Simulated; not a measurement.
Pt(dmpm)(CO)2 (C₇H₁₄O₂P₂Pt). Charge 0, multiplicity 1. Geometry PBE-D4/def2-SVP.

```xyz
26

Pt    0.882    0.286   -1.787
P    -1.264    0.304   -0.575
C    -2.278   -1.239   -0.477
C    -2.572    1.612   -0.538
C    -0.445    0.397    1.108
P     1.277   -0.144    0.608
C     1.379   -1.884    1.225
C     2.408    0.734    1.779
H    -2.815   -1.373   -1.437
H    -1.603   -2.106   -0.347
H    -3.014   -1.210    0.353
H    -2.084    2.605   -0.482
H    -3.146    1.567   -1.484
H    -3.267    1.487    0.318
H    -0.930   -0.166    1.935
H    -0.389    1.469    1.392
H     0.630   -2.500    0.692
H     1.212   -1.955    2.320
H     2.381   -2.290    0.981
H     3.447    0.404    1.583
H     2.154    0.531    2.840
H     2.353    1.822    1.581
C     1.458    2.024   -2.366
O     1.813    3.073   -2.731
C     1.125   -1.263   -2.897
O     1.287   -2.184   -3.593
```

In the def2 sets Pt takes a core potential; there is no spin–orbit coupling. B3LYP takes the VWN-RPA correlation.

Estimate the orbital energies around the gap (eV) with PBE-D4/def2-SVP, BLYP-D4/def2-TZVP, B3LYP-D4/def2-TZVP, PBE0-D4/def2-SVP, PBE0-D4/def2-TZVP.


| orbital | PBE-D4/def2-SVP | BLYP-D4/def2-TZVP | B3LYP-D4/def2-TZVP | PBE0-D4/def2-SVP | PBE0-D4/def2-TZVP |
| --- | --- | --- | --- | --- | --- |
| HOMO−9 | -8.66 | -8.59 | -9.82 | -10.04 | -10.04 |
| HOMO−8 | -8.46 | -8.39 | -9.61 | -9.81 | -9.81 |
| HOMO−7 | -8.10 | -7.98 | -9.20 | -9.47 | -9.45 |
| HOMO−6 | -8.05 | -7.93 | -9.11 | -9.37 | -9.35 |
| HOMO−5 | -7.89 | -7.78 | -8.92 | -9.16 | -9.13 |
| HOMO−4 | -6.80 | -6.68 | -7.86 | -8.12 | -8.12 |
| HOMO−3 | -6.49 | -6.39 | -7.58 | -7.83 | -7.83 |
| HOMO−2 | -5.33 | -5.29 | -6.30 | -6.44 | -6.50 |
| HOMO−1 | -4.83 | -4.79 | -5.78 | -5.91 | -5.97 |
| HOMO | -4.45 | -4.42 | -5.30 | -5.40 | -5.45 |
| LUMO | -1.03 | -1.07 | -0.51 | -0.17 | -0.27 |
| LUMO+1 | -0.75 | -0.80 | -0.24 | 0.12 | -0.03 |
| LUMO+2 | -0.61 | -0.63 | 0.01 | 0.37 | 0.24 |
| LUMO+3 | -0.16 | -0.31 | 0.13 | 0.89 | 0.44 |
| LUMO+4 | 0.11 | -0.17 | 0.38 | 0.97 | 0.66 |
| LUMO+5 | 0.16 | -0.12 | 0.56 | 1.03 | 0.81 |

Wall times with 26 atoms in the input: PBE-D4/def2-SVP single point, 7.5 s; PBE0-D4/def2-SVP single point, 15 s; BLYP-D4/def2-TZVP single point, 16 s; B3LYP-D4/def2-TZVP single point, 35 s; PBE0-D4/def2-TZVP single point, 40 s. They ran on 6 threads of Intel Xeon at 2.5 GHz. Launch command: `dft run in.yaml --threads 6 --pin off --events-out ev --progress --plain --max-ram 7833MiB`. Each time covers all that its run computed. The hosts were shared with other jobs. The program was a development build.
